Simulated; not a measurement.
Reaction (redistribution): `CB([SiH3])Cl` + `CCBNC` → `CCBN[SiH3]` + `CB(C)Cl`

Isolated molecules relaxed with PBE0-D4/def2-TZVP; ΔE leaves out vibrations. CBS: MP2 limit from def2 TZ/QZ plus the TZ coupled-cluster correction, frozen cores. DFT in def2-TZVPP. One conformer a species, not always the lowest.

CCSD(T)/CBS gives -33.5 kcal/mol.

(1) Another level gave -30.8 kcal/mol. Which?
A. PBE/def2-TZVPP
B. PBE0-D4/def2-TZVPP
C. ωB97X-V/def2-TZVPP
D. CCSD/def2-TZVPP

Largest T1 diagnostic among the species: 0.012.

Answers

(1) B. PBE0-D4 -30.8, CCSD/def2-TZVPP -33.8, ωB97X-V -32.4, PBE -28.9 kcal/mol.

From PBE to PBE0 (25 % exact exchange), in def2-TZVPP and without D4, ΔE moves by −2.0 kcal/mol. In def2-TZVPP, CCSD(T) changes the Hartree–Fock value by +3.7 kcal/mol (the triples alone add +0.6 kcal/mol) and MP2 changes it by +1.3 kcal/mol.

CCSD(T)/CBS has its own doubt, a few kJ/mol and more with outer-core shells, so smaller differences from it don't rank the levels.

Wall-clock times of runs on species here: PBE0-D4/def2-TZVP vibrational analysis (2 runs), 86 s to 7.9 min each. They ran on 2 to 4 threads of Arm Neoverse V1 (where recorded). Some shared hosts; development build.
